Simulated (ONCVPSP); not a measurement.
## Plane-wave convergence, ONCV potential for californium (Cf)

ONCVPSP 4.0.1 input, shortened (lines: element, Z, core and valence counts, functional; n l f; lmax; l rc ep ncon nbas qcut; lloc lpopt rc5 dvloc0; l nproj debl; icmod fcfact rcfact), PBE, scalar-relativistic:

```
  Cf 98.00   13    5        4      upf
    1    0    2.00
    2    0    2.00
    2    1    6.00
    3    0    2.00
    3    1    6.00
    3    2   10.00
    4    0    2.00
    4    1    6.00
    4    2   10.00
    4    3   14.00
    5    0    2.00
    5    1    6.00
    5    2   10.00
    5    3    9.50
    6    0    2.00
    6    1    6.00
    6    2    0.50
    7    0    2.00
    3
    0    1.95    0.00    4    7    7.20
    1    2.30    0.00    4    7    6.60
    2    2.50    0.00    4    8    3.60
    3    0.95    0.00    4    9   11.20
    4    5    0.75    0.00
    0    2    2.20
    1    2    1.70
    2    1    3.70
    3    2    3.70
    0    0.00    0.00
```

Question: For each optimised wave give the share of its norm inside rc, the residual kinetic energy above qcut (Ha) and the cutoffs (Ha) for errors of 10, 1, 0.1 and 0.01 mHa per electron.

Answer:

```csv
wave,norm inside rc,residual KE,10 mHa,1 mHa,0.1 mHa,0.01 mHa
6s,0.931,3.3e-07,13.2,16.9,19.8,22.2
7s,0.049,1.5e-07,10.5,15.3,18.8,21.7
6p,0.881,1.2e-07,5.5,12.4,15.5,17.9
p projector 2,0.085,4.0e-07,4.5,12.4,16.0,18.6
6d,0.334,2.7e-04,4.0,5.6,7.8,26.1
5f,0.404,8.6e-03,62.1,237.5,379.7,482.5
f projector 2,0.056,4.3e-03,57.0,72.2,147.7,284.9
```

The occupied waves need 238 Ha and 380 Ha for 1 and 0.1 mHa. Note: ghosts flagged at negative energy: s at -918.7 eV, p at -473.5 eV, d at -233.4 eV; GHOST(+) flagged for s at 44.6 eV. A true bound ghost makes a file unfit for plane-wave use. 2 of 4 tests not solved or not reliable.

Cost: the ONCVPSP run behind this needed 4.4 s of wall time on one thread (processor not recorded).
